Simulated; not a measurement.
The numbers below are computed, except where a source is named.
Species: Fr43+. Configuration: [Kr] 4d8. Level of theory: scalar-relativistic Kohn-Sham, PBEsol, spin-polarised, spherical densities, finite nucleus; open shells are filled with parallel spins first (spin-orbit coupling, left out, can overturn this in heavy ions); Fermi nuclear charge, rms radius 5.6951 fm (a radial shooting solver on a logarithmic mesh with Libxc functionals). Some entries of the table are withheld. Estimate them.

orbital  occ.  eigenvalue (hartree)  <r> (bohr)
1s up       1             -3793.270     0.01481
1s down     1             -3793.268     0.01481
2s up       1             -752.6016     0.06224
2s down     1             -752.5061     0.06224
2p up       3             -647.6212     0.05720
2p down     3             -647.5398     0.05719
3s up       1             -238.4793      0.1595
3s down     1             -238.4266      0.1594
3p up       3             -208.7605      0.1620
3p down     3             -208.7028      0.1620
3d up       5             -181.1282      0.1467
3d down     5             -181.0460      0.1467
4s up       1                   (1)         (2)
4s down     1                   (3)         (4)
4p up       3             -93.21987      0.3419
4p down     3             -93.01632      0.3420
4d up       5             -82.36138      0.3420
4d down     3             -82.15641      0.3421

Answer. 
(1) 4s up eigenvalue (hartree): -103.8966
(2) 4s up <r> (bohr): 0.3269
(3) 4s down eigenvalue (hartree): -103.6888
(4) 4s down <r> (bohr): 0.3269

Cost: the run behind this took 0.19 s of wall time on one thread (processor not recorded).
